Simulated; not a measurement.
Reactions of CH6BFGe (`C[BH][GeH2][F]`).

Calculated with an electronic-structure code (gas phase, PBE0-D4/def2-TZVP geometries, no zero-point term in ΔE). CBS: MP2 limit from def2 TZ/QZ plus the TZ coupled-cluster correction, frozen cores. This one scheme is used for every species. DFT in def2-TZVPP. B3LYP here is the variant with VWN-RPA as its local correlation; programs differ in this. Triplets are unrestricted, without spin–orbit coupling. For Br, Ge, Se outer-core shells are correlated without core-valence functions, which leaves a few kJ/mol of doubt a bond. Scalar relativity is left out up to krypton. One conformer a species, not always the lowest. Close contacts that the SMILES don't draw, and that count in the energies: Br···B 2.46 Å in `CBC(Cl)Br`.

```
                                                                                    reaction  PBE-D4 (kJ/mol)  B2PLYP (kJ/mol)  B3LYP-D4 (kJ/mol)  CCSD/CBS(def2) (kJ/mol)
`C[BH][GeH2][F]` + `O[Si@@H](Cl)[Si@@H](O)Cl` → `CO[Si@H](Cl)[Si@H](O)Cl` + `[BH2][GeH2][F]`              109              102                100                      104
                            `C[BH][GeH2][F]` + `ClCC=[Se]` → `[F][GeH2][CH2]Cl` + `CBC=[Se]`              -43              -40                -39                      -37
                             `C[BH][GeH2][F]` + `[NH2][GeH3]` → `[F][GeH2][NH][GeH3]` + `BC`              -24              -41                -37                      -41
              `C[BH][GeH2][F]` + `N[SiH]([SiH3])Cl` → `[NH2][GeH2][F]` + `CB[SiH]([SiH3])Cl`               33               39                 40                       41
                                                   `C[BH][GeH2][F]` → `[BH2][GeH]([CH3])[F]`               24               16                 19                       13
                                     `C[BH][GeH2][F]` → `[BH2][GeH2][F]` + `[CH2]` (triplet)              501              480                483                      476
                            `C[BH][GeH2][F]` + `C#C[SiH2]S` → `CB[SiH2]S` + `C#[C][GeH2][F]`               25               27                 28                       27
                                                 `C[BH][GeH2][F]` + H₂ → `C[BH][GeH3]` + H–F               35               40                 41                       29
                              `C[BH][GeH2][F]` + `CC(Cl)Br` → `CBC(Cl)Br` + `[CH3][GeH2][F]`              -60              -58                -57                      -54
                                             `C[BH][GeH2][F]` + H₂S → `[F][GeH2][SH]` + `BC`              -53              -61                -58                      -55
```

(1) Give the CCSD(T)/CBS values in the same order. (Best estimate.)

Largest T1 diagnostic: 0.018, for `CBC=[Se]`.

## Answers

(1) Computed: 105, -40, -41, 39, 13, 488, 27, 31, -58, -56 kJ/mol.

Wall times of runs on species here (2 to 13 atoms): PBE-D4/def2-TZVPP single point (26 runs), 0.1 to 6 s each on 2 to 4 threads, plus one NVIDIA H100 GPU for 2 of the runs; B3LYP-D4/def2-TZVPP single point (26 runs), 0.1 to 8.5 s each on 2 to 4 threads, plus one NVIDIA H100 GPU for 2 of the runs; PBE0-D4/def2-TZVP relaxation (26 runs), 0.15 to 85 s each on 2 to 4 threads, plus one NVIDIA H100 GPU for 3 of the runs; PBE0-D4/def2-TZVP vibrational analysis (19 runs), 0.15 s to 3.4 min each on 2 to 4 threads, plus one NVIDIA H100 GPU for one of the runs. They ran on various AMD EPYC and Arm Neoverse processors (where recorded). Some hosts and some GPUs were shared with other jobs. The program was a development build.
